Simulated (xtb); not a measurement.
The xtb input:
```
$ xtb mol.xyz --gfn 2 --chrg -1 --alpb benzene --json

# file mol.xyz
9

C      0.06838840    -0.34344719     1.28001260
N     -0.02031578     0.57728452     0.03028326
C     -0.01464409    -0.23244926    -1.15661628
H      0.07446949     0.42980237     2.12358233
H     -1.00128293    -0.74920637     1.34561699
H      0.85112316     1.11606852     0.04720825
H      0.82050456    -0.96673735    -1.22449252
H      0.01871469     0.39617056    -2.06419785
H     -0.94378425    -0.81171072    -1.18007793
```

**Question.** What does this run give for the partial charges in atom order, HOMO-LUMO gap, total energy?

**Answer.** 
```json
{
  "partial_charges_in_atom_order": "C1 -0.27, N2 -0.35, C3 0.03, H4 -0.20, H5 -0.20, H6 0.06, H7 -0.03, H8 -0.03, H9 -0.01",
  "HOMO-LUMO gap": "8.04 eV",
  "total_energy": "-10.398034 Ha"
}
```
